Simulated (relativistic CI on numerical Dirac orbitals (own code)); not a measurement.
**One change at a time: Cn82+**

Base calculation: Dirac-Coulomb-Breit CI, KLI orbitals optimised for each configuration, model QED, unscaled Slater integrals.

Configurations in the expansion (outside the closed core [Ar]): 3d10.4s2, 3d10.4s.4p, 3d10.4p2, 3d10.4s.4d, 3d10.4s.4f, 3d10.4d2, 3d10.4f2, 3d10.4p.4d, 3d10.4p.4f, 3d10.4d.4f, 3d10.4s.5s, 3d10.4s.5p, 3d10.4s.5d, 3d10.4s.5f, 3d10.4s.5g, 3d10.4s.6s, 3d9.4s2.4p, 3d10.4s.6p, 3d10.4s.6d, 3d10.4s.6f, 3d9.4s2.4d, 3d10.4s.7s, 3d9.4s2.4f, 3d9.4s2.5s, 3d9.4s2.5p, 3d9.4s2.5d. Double excitations out of closed p, d and f shells are left out; levels of such configurations are missing from the list, as are those of other unlisted configurations, and high levels can miss mixing partners. These lack a partner that the ground configuration has and come out too high: 3d9.4s2.4p, 3d9.4s2.4d, 3d9.4s2.4f, 3d9.4s2.5s, 3d9.4s2.5p.

Variants: (1) one mean potential for all configurations. Shifts of the energy above 3d10.4s2 1S_0, in eV, for the lowest level and the first level of each name with at least 55 % of one term (blank where a level changes its place among those of its configuration and J or its character, or is not in the variant):

```tsv
Level	Base	Δ(1)
3d10.4s2 1S_0	0.00	0.00
3d10.4s.4p 3P°_0	186.25	+0.06
3d10.4s.4p 3P°_1	201.77	+0.06
3d10.4p2 3P_0	422.50	-0.01
3d10.4s.4p 3P°_2	1160.98	+0.05
3d10.4s.4p 1P°_1	1189.76	+0.06
3d10.4p2 3P_1	1382.70	+0.03
3d10.4p2 1D_2	1384.73	+0.02
3d10.4s.4d 3D_1	1462.04	-0.24
3d10.4s.4d 3D_2	1472.42	-0.23
3d10.4s.4d 3D_3	1635.94	-0.24
3d10.4s.4d 1D_2	1650.91	-0.24
3d10.4p.4d 3F°_2	1657.88	-0.27
3d10.4s.4f 3F°_2	1937.33	-0.74
3d10.4s.4f 3F°_3	1940.71	-0.74
3d10.4s.4f 3F°_4	1992.48	-0.74
3d10.4s.4f 1F°_3	2001.91	-0.74
3d10.4p.4f 3G_3	2141.70	-0.77
3d10.4p2 3P_2	2359.89	+0.06
3d10.4p2 1S_0	2375.61	+0.06
3d10.4p.4d 3P°_0	2650.92	-0.24
3d10.4p.4d 3P°_1	2653.15	-0.24
```

At this charge energies of transitions that change n are usually good to better than 1 %, and those within a shell (Δn = 0) to a few per cent.

Ionisation energy from the two ground configurations alone: base 8066.37 eV.

LS names give the leading component of a level, which can be under half, so a name can repeat, a term be missing and a line seem to break the LS rules.

Timing: of two timed runs behind this, the shorter took 1.7 s of wall time and the longer 3.1 s, on one thread of Intel Xeon Platinum 8375C (Ice Lake). The hosts were shared with other jobs.
